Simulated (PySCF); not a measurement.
Choosing a molecule for a target property.

Each SMILES stands for a single optimised conformer of the isolated species, non-relativistic unless stated; the electronic structure was computed with PySCF and density fitting.

Dipoles, sizes and rotational constants follow the conformer. The torsions of the flexible species, by atom-mapped SMILES:
- `[CH3:1][CH2:2][P@@H+:3]1[CH2:4][CH2:5][C@@H:6]1[C:7]([F:8])([F:9])[F:10]`: C1–C2–P3–C4 176°, C5–C6–C7–F8 67°
- `[CH2:1]=[CH:2][CH2:3][C@@H:4]([CH:5]=[CH2:6])[c:7]1[cH:8][c+:9]1[CH3:10]`: C1–C2–C3–C4 107°, C2–C3–C4–C5 -63°, C3–C4–C5–C6 -136°, C3–C4–C7–C8 -44°
- `[F:1][C:2]([F:3])([F:4])[SiH2:5][n:6]1[cH:7][cH:8][cH:9][cH:10]1`: F1–C2–Si5–N6 -175°, C2–Si5–N6–C7 162°
- `[CH2:1]=[C:2]([CH3:3])[PH2+:4][CH2:5][CH2:6][C:7]([F:8])([F:9])[F:10]`: C1–C2–P4–C5 -127°, C2–P4–C5–C6 56°, P4–C5–C6–C7 53°, C5–C6–C7–F8 179°

The conformers of `COCP(CC#N)COC`, `FC[C@@H]1CCCNC1` and `[SiH3][Si]1([SiH3])CO[SiH2][SiH2]1` aren't listed.

(1) Wanted: HOMO energy above -7 eV (PBE0/pcSseg-1) and HOMO–LUMO gap above 7 eV (PBE0/pcSseg-1), at GFN2-xTB geometries. Which candidate meets both?
A. `C1[C@H](CF)CCCN1`
B. `C=CC[C@@H](C=C)c1c[c+]1C`
C. `C=C(C)[PH2+]CCC(F)(F)F`
D. `CC[P@@H+]1CC[C@@H]1C(F)(F)F`
E. `[SiH3][Si]1([SiH3])CO[SiH2][SiH2]1`
F. `N#CCP(COC)COC`
G. `FC(F)(F)[SiH2]n1cccc1`

Answers

(1) A. Computed values:
```
                           species  HOMO energy  HOMO–LUMO gap
       CC[P@@H+]1CC[C@@H]1C(F)(F)F    -14.16 eV        8.95 eV
            C=C(C)[PH2+]CCC(F)(F)F    -12.65 eV        7.22 eV
          C=CC[C@@H](C=C)c1c[c+]1C    -11.10 eV        5.03 eV
[SiH3][Si]1([SiH3])CO[SiH2][SiH2]1     -7.42 eV        6.26 eV
                     N#CCP(COC)COC     -7.30 eV        7.72 eV
             FC(F)(F)[SiH2]n1cccc1     -6.59 eV        6.49 eV
                  C1[C@H](CF)CCCN1     -6.35 eV        7.57 eV
```

Cost: 7 timed runs behind this (PBE0/pcSseg-1 NMR shielding; inputs of 16 to 23 atoms) took 27 s to 2.4 min of wall time each (median 47 s), on one thread of various Arm Neoverse and Intel Xeon processors (where recorded). Some hosts were shared with other jobs.
